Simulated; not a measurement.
Dispersion coefficients C6 (hartree bohr^6) between ground-configuration atoms and ions, from the Casimir-Polder integral (3/pi) of alpha_A(iw) alpha_B(iw). Method: non-relativistic Kohn-Sham, LB94 model potential, spin-polarised, spherical densities, point nucleus; computed with a radial shooting solver on a logarithmic mesh with Libxc functionals. Response by self-consistent Sternheimer equations with the Hartree and adiabatic LDA kernel.

C6       Mg    Al+   Si2+    P3+    S4+   Cl5+   Ar6+    K7+    Ca8+
Mg    486.6
Al+   217.3  103.1
Si2+  120.7  59.40  35.09
P3+   75.30  38.02  22.86  15.10
S4+   50.61  26.04  15.87  10.59  7.490
Cl5+  35.85  18.71  11.53  7.757  5.524  4.096
Ar6+  26.41  13.94  8.668  5.872  4.205  3.133  2.406
K7+   20.07  10.69  6.696  4.563  3.283  2.456  1.893  1.493
Ca8+  15.63  8.393  5.289  3.622  2.617  1.965  1.519  1.201  0.9687

Static polarisabilities (bohr^3): Mg ([Ne] 3s2) 60.66, Al+ ([Ne] 3s2) 21.67, Si2+ ([Ne] 3s2) 10.75, P3+ ([Ne] 3s2) 6.260, S4+ ([Ne] 3s2) 4.011, Cl5+ ([Ne] 3s2) 2.741, Ar6+ ([Ne] 3s2) 1.964, K7+ ([Ne] 3s2) 1.460, Ca8+ ([Ne] 3s2) 1.116. The combination rule 2 Ca Cb / ((alpha_b/alpha_a) Ca + (alpha_a/alpha_b) Cb) gives 1.201 for K7+-Ca8+, against 1.201 from the integral.

Time and hardware: 9 timed runs behind this took 0.29 to 0.33 s of wall time each (median 0.3 s), on one thread (processor not recorded).
